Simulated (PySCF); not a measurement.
PySCF input for GeH₂FCl, SMILES [F][GeH2][Cl], r2SCAN/def2-TZVPD. Geometry: B3LYP-D3(BJ)/def2-TZVP.

```python
import numpy as np
from pyscf import gto, scf, dft, lo
from pyscf.data import radii
from pyscf.prop.polarizability import rks as pol

mol = gto.M(
    atom='''
    Ge    0.36893411    0.43109928    0.00000000
    F    -1.08958164    1.38189444    0.00000000
    Cl   -0.24700393   -1.62965390    0.00000000
    H     1.09970502    0.73594479    1.30808344
    H     1.09970501    0.73594479   -1.30808345
    ''',
    basis='def2-TZVPD',
    charge=0,
    spin=0,
    symmetry=True,
    max_memory=1600,
    verbose=4,
)
mf = dft.RKS(mol, xc='r2scan').density_fit(auxbasis='def2-universal-jkfit')
mf.grids.level = 4
mf.conv_tol = 1e-10
mf.max_cycle = 100
mf.kernel()
mf.analyze()

# [left out here: the lines that compute and print the populations, bond orders and multipoles]
```

It prints:

```
[...]
MO #57 (A' #40), energy= 0.33358239891997 occ= 0
MO #58 (A" #18), energy= 0.337309133098668 occ= 0
MO #59 (A' #41), energy= 0.369135211055761 occ= 0
MO #60 (A' #42), energy= 0.42261688626027 occ= 0
MO #61 (A" #19), energy= 0.423461998885333 occ= 0
MO #62 (A' #43), energy= 0.435145476158577 occ= 0
MO #63 (A' #44), energy= 0.448414300621985 occ= 0
MO #64 (A" #20), energy= 0.460502777239794 occ= 0
MO #65 (A' #45), energy= 0.468444494063251 occ= 0
MO #66 (A" #21), energy= 0.496178071111881 occ= 0
MO #67 (A' #46), energy= 0.500792432205212 occ= 0
MO #68 (A' #47), energy= 0.528929114323588 occ= 0
MO #69 (A" #22), energy= 0.568264349261753 occ= 0
MO #70 (A' #48), energy= 0.577062271260617 occ= 0
MO #71 (A" #23), energy= 0.60162825307402 occ= 0
MO #72 (A' #49), energy= 0.607163463506916 occ= 0
MO #73 (A' #50), energy= 0.628827306159568 occ= 0
MO #74 (A" #24), energy= 0.630455185271337 occ= 0
MO #75 (A' #51), energy= 0.64926935410301 occ= 0
MO #76 (A" #25), energy= 0.661866798870669 occ= 0
MO #77 (A' #52), energy= 0.674328195233215 occ= 0
MO #78 (A" #26), energy= 0.680960755337987 occ= 0
MO #79 (A' #53), energy= 0.690943924498582 occ= 0
MO #80 (A' #54), energy= 0.731518741884987 occ= 0
MO #81 (A" #27), energy= 0.760732218515699 occ= 0
MO #82 (A' #55), energy= 0.787016715078471 occ= 0
MO #83 (A' #56), energy= 0.824517112038022 occ= 0
MO #84 (A" #28), energy= 0.909446980213108 occ= 0
MO #85 (A' #57), energy= 0.941504841965191 occ= 0
MO #86 (A" #29), energy= 1.014797441133 occ= 0
MO #87 (A' #58), energy= 1.04907415980987 occ= 0
MO #88 (A' #59), energy= 1.07033679639783 occ= 0
MO #89 (A" #30), energy= 1.08156026003437 occ= 0
MO #90 (A' #60), energy= 1.12871987026386 occ= 0
MO #91 (A" #31), energy= 1.15437218135838 occ= 0
MO #92 (A' #61), energy= 1.16226847897775 occ= 0
MO #93 (A' #62), energy= 1.17655204631012 occ= 0
MO #94 (A' #63), energy= 1.22848603232067 occ= 0
MO #95 (A" #32), energy= 1.22880470029533 occ= 0
MO #96 (A' #64), energy= 1.2618175377308 occ= 0
MO #97 (A' #65), energy= 1.35499857989405 occ= 0
MO #98 (A' #66), energy= 1.38144450547643 occ= 0
MO #99 (A" #33), energy= 1.39150304288435 occ= 0
MO #100 (A' #67), energy= 1.47406568023882 occ= 0
MO #101 (A' #68), energy= 1.80442067007363 occ= 0
MO #102 (A" #34), energy= 1.87824404737994 occ= 0
MO #103 (A' #69), energy= 1.92472725104453 occ= 0
MO #104 (A' #70), energy= 1.96205046761132 occ= 0
MO #105 (A" #35), energy= 1.96767091438631 occ= 0
MO #106 (A" #36), energy= 1.98484330834828 occ= 0
MO #107 (A' #71), energy= 1.99035710600782 occ= 0
MO #108 (A' #72), energy= 2.00730483866894 occ= 0
MO #109 (A" #37), energy= 2.00989013667993 occ= 0
MO #110 (A" #38), energy= 2.09438147651943 occ= 0
MO #111 (A' #73), energy= 2.09631554435797 occ= 0
MO #112 (A' #74), energy= 2.14989822941405 occ= 0
MO #113 (A" #39), energy= 2.15927533224005 occ= 0
MO #114 (A' #75), energy= 2.25612844961783 occ= 0
MO #115 (A" #40), energy= 2.27039325128304 occ= 0
MO #116 (A" #41), energy= 2.30287202548996 occ= 0
MO #117 (A' #76), energy= 2.35701410635692 occ= 0
MO #118 (A" #42), energy= 2.41834697517415 occ= 0
MO #119 (A' #77), energy= 2.42143207028062 occ= 0
MO #120 (A" #43), energy= 2.45249212927822 occ= 0
MO #121 (A' #78), energy= 2.45667207318845 occ= 0
MO #122 (A' #79), energy= 2.46872925562019 occ= 0
MO #123 (A' #80), energy= 2.5386844482908 occ= 0
MO #124 (A" #44), energy= 2.5828630729742 occ= 0
MO #125 (A' #81), energy= 2.62801286970922 occ= 0
MO #126 (A' #82), energy= 2.68276757258642 occ= 0
MO #127 (A" #45), energy= 2.8515255256708 occ= 0
MO #128 (A' #83), energy= 2.85971766998866 occ= 0
MO #129 (A" #46), energy= 2.89779139637576 occ= 0
MO #130 (A' #84), energy= 2.90518126063328 occ= 0
MO #131 (A' #85), energy= 2.94744128550164 occ= 0
MO #132 (A" #47), energy= 3.03173692126047 occ= 0
MO #133 (A' #86), energy= 3.0490237878589 occ= 0
MO #134 (A" #48), energy= 3.4882782565722 occ= 0
MO #135 (A' #87), energy= 3.52539929018022 occ= 0
MO #136 (A' #88), energy= 3.81244556823803 occ= 0
MO #137 (A' #89), energy= 4.18145972673735 occ= 0
MO #138 (A" #49), energy= 4.34356077736801 occ= 0
MO #139 (A' #90), energy= 4.63704448953487 occ= 0
MO #140 (A' #91), energy= 4.91996284318609 occ= 0
MO #141 (A' #92), energy= 5.72766281689466 occ= 0
MO #142 (A" #50), energy= 6.97784652731525 occ= 0
MO #143 (A' #93), energy= 6.97979837001028 occ= 0
MO #144 (A" #51), energy= 6.98569134741899 occ= 0
MO #145 (A' #94), energy= 6.98930141129739 occ= 0
MO #146 (A' #95), energy= 7.10651199680706 occ= 0
MO #147 (A" #52), energy= 7.1101370304976 occ= 0
MO #148 (A' #96), energy= 7.20239904612809 occ= 0
MO #149 (A" #53), energy= 8.55917899660027 occ= 0
MO #150 (A' #97), energy= 8.56259748145036 occ= 0
MO #151 (A' #98), energy= 8.6741724835697 occ= 0
MO #152 (A" #54), energy= 8.67519030350251 occ= 0
MO #153 (A' #99), energy= 9.07826379779015 occ= 0
MO #154 (A' #100), energy= 10.8751858999858 occ= 0
MO #155 (A" #55), energy= 10.8879589272864 occ= 0
MO #156 (A' #101), energy= 11.195299416128 occ= 0
MO #157 (A' #102), energy= 25.4632379459758 occ= 0
MO #158 (A' #103), energy= 57.1068565775126 occ= 0
 ** Mulliken pop on meta-lowdin orthogonal AOs  **
 ** Mulliken pop  **
pop of  0 Ge 1s           1.99998
pop of  0 Ge 2s           1.99969
pop of  0 Ge 3s           1.99904
pop of  0 Ge 4s           1.10486
pop of  0 Ge 5s           0.00729
pop of  0 Ge 6s           0.00089
pop of  0 Ge 7s           0.00046
pop of  0 Ge 2px          1.99995
pop of  0 Ge 2py          1.99995
pop of  0 Ge 2pz          1.99995
pop of  0 Ge 3px          1.99982
pop of  0 Ge 3py          1.99981
pop of  0 Ge 3pz          1.99985
pop of  0 Ge 4px          0.52836
pop of  0 Ge 4py          0.50489
pop of  0 Ge 4pz          0.87475
pop of  0 Ge 5px          0.01108
pop of  0 Ge 5py          0.01211
pop of  0 Ge 5pz          0.01233
pop of  0 Ge 6px          0.00024
pop of  0 Ge 6py          0.00029
pop of  0 Ge 6pz          0.00041
pop of  0 Ge 3dxy         1.99912
pop of  0 Ge 3dyz         1.99930
pop of  0 Ge 3dz^2        1.99891
pop of  0 Ge 3dxz         1.99920
pop of  0 Ge 3dx2-y2      1.99936
pop of  0 Ge 4dxy         0.00502
pop of  0 Ge 4dyz         0.00424
pop of  0 Ge 4dz^2        0.00290
pop of  0 Ge 4dxz         0.00669
pop of  0 Ge 4dx2-y2      0.00574
pop of  0 Ge 5dxy         0.00154
pop of  0 Ge 5dyz         0.00190
pop of  0 Ge 5dz^2        0.00052
pop of  0 Ge 5dxz         0.00185
pop of  0 Ge 5dx2-y2      0.00190
pop of  0 Ge 6dxy         0.00047
pop of  0 Ge 6dyz         0.00021
pop of  0 Ge 6dz^2        0.00064
pop of  0 Ge 6dxz         0.00028
pop of  0 Ge 6dx2-y2      0.00040
pop of  0 Ge 7dxy         0.00017
pop of  0 Ge 7dyz         0.00021
pop of  0 Ge 7dz^2        0.00010
pop of  0 Ge 7dxz         0.00008
pop of  0 Ge 7dx2-y2      0.00016
pop of  0 Ge 4f-3         0.00115
pop of  0 Ge 4f-2         0.00067
pop of  0 Ge 4f-1         0.00058
pop of  0 Ge 4f+0         0.00045
pop of  0 Ge 4f+1         0.00118
pop of  0 Ge 4f+2         0.00040
pop of  0 Ge 4f+3         0.00185
pop of  1 F 1s            1.99996
pop of  1 F 2s            1.88027
pop of  1 F 3s            0.00273
pop of  1 F 4s            0.00080
pop of  1 F 5s            0.00040
pop of  1 F 6s            0.00019
pop of  1 F 2px           1.78441
pop of  1 F 2py           1.86493
pop of  1 F 2pz           1.94772
pop of  1 F 3px           0.00156
pop of  1 F 3py           0.00235
pop of  1 F 3pz           0.00432
pop of  1 F 4px           0.00090
pop of  1 F 4py           0.00093
pop of  1 F 4pz           0.00103
pop of  1 F 5px           0.00047
pop of  1 F 5py           0.00059
pop of  1 F 5pz           0.00070
pop of  1 F 3dxy          0.00245
pop of  1 F 3dyz          0.00046
pop of  1 F 3dz^2         0.00088
pop of  1 F 3dxz          0.00108
pop of  1 F 3dx2-y2       0.00172
pop of  1 F 4dxy          0.00100
pop of  1 F 4dyz          0.00019
pop of  1 F 4dz^2         0.00040
pop of  1 F 4dxz          0.00035
pop of  1 F 4dx2-y2       0.00061
pop of  1 F 5dxy          0.00035
pop of  1 F 5dyz          0.00010
pop of  1 F 5dz^2         0.00018
pop of  1 F 5dxz          0.00008
pop of  1 F 5dx2-y2       0.00015
pop of  1 F 4f-3          0.00006
pop of  1 F 4f-2          0.00002
pop of  1 F 4f-1          0.00001
pop of  1 F 4f+0          0.00001
pop of  1 F 4f+1          0.00003
pop of  1 F 4f+2          0.00000
pop of  1 F 4f+3          0.00003
pop of  2 Cl 1s           1.99999
pop of  2 Cl 2s           1.99978
pop of  2 Cl 3s           1.87872
pop of  2 Cl 4s           0.00201
pop of  2 Cl 5s           0.00060
pop of  2 Cl 6s           0.00015
pop of  2 Cl 2px          1.99994
pop of  2 Cl 2py          1.99992
pop of  2 Cl 2pz          1.99994
pop of  2 Cl 3px          1.88687
pop of  2 Cl 3py          1.54664
pop of  2 Cl 3pz          1.94642
pop of  2 Cl 4px          0.00149
pop of  2 Cl 4py          0.00254
pop of  2 Cl 4pz          0.00246
pop of  2 Cl 5px          0.00043
pop of  2 Cl 5py          0.00043
pop of  2 Cl 5pz          0.00049
pop of  2 Cl 6px          0.00019
pop of  2 Cl 6py          0.00014
pop of  2 Cl 6pz          0.00020
pop of  2 Cl 7px          0.00006
pop of  2 Cl 7py          0.00014
pop of  2 Cl 7pz          0.00005
pop of  2 Cl 3dxy         0.00452
pop of  2 Cl 3dyz         0.00280
pop of  2 Cl 3dz^2        0.00251
pop of  2 Cl 3dxz         0.00040
pop of  2 Cl 3dx2-y2      0.00650
pop of  2 Cl 4dxy         0.00061
pop of  2 Cl 4dyz         0.00061
pop of  2 Cl 4dz^2        0.00024
pop of  2 Cl 4dxz         0.00009
pop of  2 Cl 4dx2-y2      0.00066
pop of  2 Cl 5dxy         0.00020
pop of  2 Cl 5dyz         0.00034
pop of  2 Cl 5dz^2        0.00008
pop of  2 Cl 5dxz         0.00004
pop of  2 Cl 5dx2-y2      0.00022
pop of  2 Cl 4f-3         0.00031
pop of  2 Cl 4f-2         0.00006
pop of  2 Cl 4f-1         0.00020
pop of  2 Cl 4f+0         0.00009
pop of  2 Cl 4f+1         0.00004
pop of  2 Cl 4f+2         0.00011
pop of  2 Cl 4f+3         0.00032
pop of  3 H 1s            1.04347
pop of  3 H 2s            0.00516
pop of  3 H 3s            0.00074
pop of  3 H 2px           0.00085
pop of  3 H 2py           0.00060
pop of  3 H 2pz           0.00248
pop of  3 H 3px           0.00100
pop of  3 H 3py           0.00096
pop of  3 H 3pz           0.00064
pop of  4 H 1s            1.04347
pop of  4 H 2s            0.00516
pop of  4 H 3s            0.00074
pop of  4 H 2px           0.00085
pop of  4 H 2py           0.00060
pop of  4 H 2pz           0.00248
pop of  4 H 3px           0.00100
pop of  4 H 3py           0.00096
pop of  4 H 3pz           0.00064
 [note: PySCF takes these on meta-Lowdin orbitals]
 ** Mulliken atomic charges  **
charge of    0Ge =      0.90682
charge of    1F =     -0.50446
charge of    2Cl =     -0.29058
charge of    3H =     -0.05589
charge of    4H =     -0.05589
Dipole moment(X, Y, Z, Debye):  2.24257,  0.51001, -0.00000
Mulliken charges [ 0.7046 -0.3601 -0.3788  0.0172  0.0172] spin [0. 0. 0. 0. 0.]
lowdin charges [ 0.4631 -0.3943  0.0814 -0.0751 -0.0751] spin [0. 0. 0. 0. 0.]
meta_lowdin charges [ 0.9068 -0.5045 -0.2906 -0.0559 -0.0559] spin [0. 0. 0. 0. 0.]
IAO charges [ 0.9968 -0.5213 -0.303  -0.0862 -0.0862] spin [0. 0. 0. 0. 0.]
bond order Ge1-F2: Mayer 0.838, Wiberg (Lowdin) 1.653
bond order Ge1-Cl3: Mayer 0.885, Wiberg (Lowdin) 1.889
bond order F2-Cl3: Mayer 0.029, Wiberg (Lowdin) 0.220
bond order Ge1-H4: Mayer 0.888, Wiberg (Lowdin) 0.864
bond order F2-H4: Mayer 0.016, Wiberg (Lowdin) 0.150
bond order Cl3-H4: Mayer 0.029, Wiberg (Lowdin) 0.161
bond order Ge1-H5: Mayer 0.888, Wiberg (Lowdin) 0.864
bond order F2-H5: Mayer 0.016, Wiberg (Lowdin) 0.150
bond order Cl3-H5: Mayer 0.029, Wiberg (Lowdin) 0.161
bond order H4-H5: Mayer 0.031, Wiberg (Lowdin) 0.116
dipole / D [ 2.2426  0.51   -0.    ] traceless quadrupole (Buckingham) / D A [[ 0.1953  3.9184 -0.    ]
 [ 3.9184 -2.5146 -0.    ]
 [-0.     -0.      2.3193]]
ESP charges [ 0.3227 -0.2378 -0.1474  0.0313  0.0313]
Isotropic polarizability 45.0236846361
Polarizability anisotropy 10.524583168
```

The run converged. The polarizabilities are in bohr³. The anisotropy that PySCF prints uses only the diagonal of the tensor; in these axes the xy element is 3.48 bohr³, so the full, rotation-invariant anisotropy is larger than the printed value.

Cost: about 60 core-seconds (a rough figure).
